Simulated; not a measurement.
Reactions of H4Se3Si, SMILES `[SeH][SiH]([SeH])[SeH]`.

Gas-phase electronic energies from the program, PBE0-D4/def2-TZVP geometries. CBS: MP2 limit from def2 TZ/QZ plus the TZ coupled-cluster correction, frozen cores. This one scheme is used for every species, atoms too. For atomizations the MP2-based limit and the directly extrapolated one differ by several kJ/mol either way, and by 10 to 25 for some Ge, Se and Sn compounds, so smaller differences from it don't rank the levels. Double bonds are as drawn, so ΔE can hold a change between cis and trans. DFT in def2-TZVPP. Open shells (•) are unrestricted, without spin–orbit coupling. Spin–orbit coupling would lower the free atoms: a little for Si; clearly for Se. For Ge, Se outer-core shells are correlated without core-valence functions, so the limit isn't a true one: a few kJ/mol of doubt a bond, and 10 to 20 or more in all where bonds break to atoms. Scalar relativity is left out up to krypton. One conformer a species, not always the lowest.

```csv
reaction,r2SCAN-D4 (kJ/mol),B2PLYP (kJ/mol),PBE-D4 (kJ/mol),ωB97X-V (kJ/mol)
`[SeH][SiH]([SeH])[SeH]` + `[CH2]1[CH2][GeH2]1` → `[SeH][CH]1[CH2][GeH2]1` + `[SeH][SiH2][SeH]`,110,104,109,104
`[SeH][SiH]([SeH])[SeH]` + `C/C=C\F` → `C/C=C(\F)[SeH]` + `[SeH][SiH2][SeH]`,106,105,105,104
`[SeH][SiH]([SeH])[SeH]` + `C1C[SiH2]1` → `[SeH]C1C[SiH2]1` + `[SeH][SiH2][SeH]`,110,104,108,104
`[SeH][SiH]([SeH])[SeH]` → 4 H• + 3 Se• + Si•,2195,2123,2200,2195
```

(1) Give the CCSD(T)/CBS values in the same order. (An estimate is asked.)

Largest T1 diagnostic: 0.012, for Si•.

Answers

(1) The calculation gave: 106, 111, 106, 2205 kJ/mol.

Wall-clock times of runs on species here (7 to 10 atoms): PBE-D4/def2-TZVPP single point (8 runs), 1.4 to 3 s each; r2SCAN-D4/def2-TZVPP single point (8 runs), 3.1 to 6.5 s each; PBE0-D4/def2-TZVP relaxation (8 runs), 13 s to 2.6 min each; PBE0-D4/def2-TZVP vibrational analysis (4 runs), 67 s to 3.4 min each. They ran on 2 to 4 threads of various Arm Neoverse and Intel Xeon processors (where recorded). Some hosts were shared with other jobs. The program was a development build.
